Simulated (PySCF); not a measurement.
## Finite-field polarisability of N²⁺ (nitrogen, charge +2)

[He] 2s2 2p1, 2P determinant. Computed with PySCF 2.14 in aug-cc-pVQZ (6s5p4d3f2g, 80 functions), with the non-relativistic Hamiltonian (point nucleus). Frozen: 1s2. Energy changes in a uniform field (μhartree):

```json
{"axis": "x", "F (au)": "0.0084", "HF": "-99.644", "MP2": "-91.212", "CCSD": "-88.673", "CCSD(T)": "-88.596"}
{"axis": "x", "F (au)": "0.0168", "HF": "-398.548", "MP2": "-364.922", "CCSD": "-354.719", "CCSD(T)": "-354.407"}
{"axis": "y", "F (au)": "0.009", "HF": "-100.902", "MP2": "-95.384", "CCSD": "-91.805", "CCSD(T)": "-91.745"}
{"axis": "y", "F (au)": "0.018", "HF": "-403.574", "MP2": "-381.527", "CCSD": "-367.217", "CCSD(T)": "-366.976"}
```

By symmetry the remaining axis equals x.

Q: Derive α along x at CCSD(T) from the two fields.

A: With ΔE = −αF²/2 − γF⁴/24, α = −(16 ΔE(F) − ΔE(2F))/(6F²) = 2.511 bohr³.

Q: And the mean polarisability at each level?

A: The components xx, yy, zz at CCSD(T) are 2.511, 2.265, 2.511, the third axis being equal by symmetry to one of the two computed. Means: HF 2.713, MP2 2.509, CCSD 2.431, CCSD(T) 2.429 bohr³.
